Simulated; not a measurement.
Reactions of C₅H₇N, SMILES `Cc1ccc[nH]1`.

Isolated molecules relaxed with PBE0-D4/def2-TZVP; ΔE leaves out vibrations. CCSD(T)/CBS adds triple-zeta CCSD(T) − MP2 to the extrapolated MP2 energy (def2 sets, frozen cores). This one scheme is used for every species, atoms too. DFT in def2-TZVPP. No spin–orbit coupling; open shells (•) take unrestricted orbitals. Spin–orbit coupling would lower the free atoms: a little for C. For Br, Sc outer-core shells are correlated without core-valence functions, so the limit isn't a true one: a few kJ/mol of doubt a bond, and 10 to 20 or more in all where bonds break to atoms. Scalar relativity is left out up to krypton. One conformer a species, not always the lowest.

| reaction | PBE-D4 (kJ/mol) | CCSD(T)/CBS(def2) (kJ/mol) |
| --- | --- | --- |
| `Cc1ccc[nH]1` → `Cn1cccc1` | 30 | 30 |
| `Cc1ccc[nH]1` → 5 C• + 7 H• + N• | 5939 | 5716 |
| `Cc1ccc[nH]1` → `C=CC=CC=N` | 134 | 125 |
| `Cc1ccc[nH]1` → `C#CC(N)C=C` | 278 | 240 |
| `Cc1ccc[nH]1` + `[OH][Sc]([OH])[OH]` → `C[O][Sc]([OH])[OH]` + `c1cc[nH]c1` | 60 | 63 |
| `Cc1ccc[nH]1` + HBr → `Brc1ccc[nH]1` + CH₄ | 18 | 23 |
| `Cc1ccc[nH]1` + `N[SiH](O)Br` → `CN[SiH](O)Br` + `c1cc[nH]c1` | 52 | 53 |
| `Cc1ccc[nH]1` → `Cc1cc[nH]c1` | 5 | 6 |
| `Cc1ccc[nH]1` → `[CH2]` (triplet) + `c1cc[nH]c1` | 455 | 448 |
| `Cc1ccc[nH]1` + `C=O` → `O=Cc1ccc[nH]1` + CH₄ | -87 | -70 |

Largest T1 diagnostic: 0.016, for `[OH][Sc]([OH])[OH]`.

Wall-clock times of runs on species here: PBE0-D4/def2-TZVP vibrational analysis (13 runs), 1.7 s to 3.7 min each. They ran on 2 to 4 threads of various AMD EPYC, Arm Neoverse and Intel Xeon processors (where recorded), plus one NVIDIA H100 GPU for one of the runs. Some shared hosts and GPUs; development build.
